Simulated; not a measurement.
Ionisation ladder of sulfur, from S to S5+. Each ion is in the ground configuration listed by NIST, and IE = E(next ion) - E(this ion). All-electron calculation, non-relativistic Kohn-Sham, r2SCAN, spin-polarised, spherical densities, point nucleus; open shells are filled with parallel spins first; meta-GGA in the generalised Kohn-Sham scheme. Program: a radial shooting solver on a logarithmic mesh with Libxc functionals.

| species | configuration | E (hartree) | IE, Delta-SCF (eV) | -e(HOMO) (eV) | HOMO | <r> HOMO (bohr) | IE, NIST (eV) | kind | error (eV) |
|---|---|---|---|---|---|---|---|---|---|
| S | [Ne] 3s2 3p4 | -398.08208 | 9.953 | 5.888 | 3p down | 2.12 | 10.360 | exp. | -0.407 |
| S+ | [Ne] 3s2 3p3 | -397.71630 | 23.852 | 18.472 | 3p up | 1.87 | 23.338 | exp. | +0.514 |
| S2+ | [Ne] 3s2 3p2 | -396.83974 | 35.161 | 29.382 | 3p up | 1.75 | 34.86 | semi-emp. | +0.301 |
| S3+ | [Ne] 3s2 3p1 | -395.54760 | 47.047 | 41.045 | 3p up | 1.66 | 47.22 | semi-emp. | -0.175 |
| S4+ | [Ne] 3s2 | -393.81865 | 71.571 | 65.972 | 3s | 1.48 | 72.595 | exp. | -1.023 |
| S5+ | [Ne] 3s1 | -391.18847 | 87.719 | 81.945 | 3s up | 1.42 | 88.053 | exp. | -0.334 |

Reference values: NIST Atomic Spectra Database (exp. = measured, semi-emp. = semi-empirical, theory = theoretical value adopted there). Errors are taken from the NIST values before rounding. The ionisation energy per charge of the ion left behind rises most, in proportion, at S4+ ([Ne] 3s2), from 11.762 to 14.314 eV. Against the entries that are not theoretical the mean signed error is -0.5 % and the largest -3.9 %. Open shells are spherical and high-spin; term and fine-structure splittings are not resolved.

Cost: 7 timed runs behind this took 0.09 to 5.3 s of wall time each (median 0.13 s), on one thread (processor not recorded).
